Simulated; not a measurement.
Ca2+, configuration [Ar].

All-electron calculation, scalar-relativistic Kohn-Sham, BP86, spin-polarised, spherical densities, point nucleus. Program: a radial shooting solver on a logarithmic mesh with Libxc functionals.

Energy parts (eV):
| part | energy |
|---|---|
| total | -18502.374 |
| kinetic | 18629.067 |
| electron-nucleus | -43661.357 |
| Hartree | 7508.511 |
| exchange-correlation | -978.596 |

Orbitals (lengths in bohr, moments of r in powers of bohr; <r^-3> diverges for s and p1/2):
| orbital | occ. | eigenvalue (eV) | <r^-3> | <r^4> |
|---|---|---|---|---|
| 1s | 2 | -3966.761 | - | 0.0001625 |
| 2s | 2 | -430.0898 | - | 0.04384 |
| 2p | 6 | -350.4355 | 187.1 | 0.03683 |
| 3s | 2 | -62.3089 | - | 3.771 |
| 3p | 6 | -43.1333 | 19.93 | 5.948 |
| 3d | 0 | -15.9225 | 1.207 | 30.68 |

The highest occupied level is 3p at -43.133 eV. The density falls to 0.001 e/bohr^3 at r = 2.98 bohr. For comparison, the ionisation energy in NIST's Atomic Spectra Database is 50.913 eV (measured). In exact Kohn-Sham theory the highest level is minus the ionisation energy, but local and semilocal functionals leave it too shallow, through self-interaction and a potential that decays too fast; potentials with the right tail come closer.

Cost: the calculation behind this needed 0.15 s of wall time on one thread (processor not recorded).
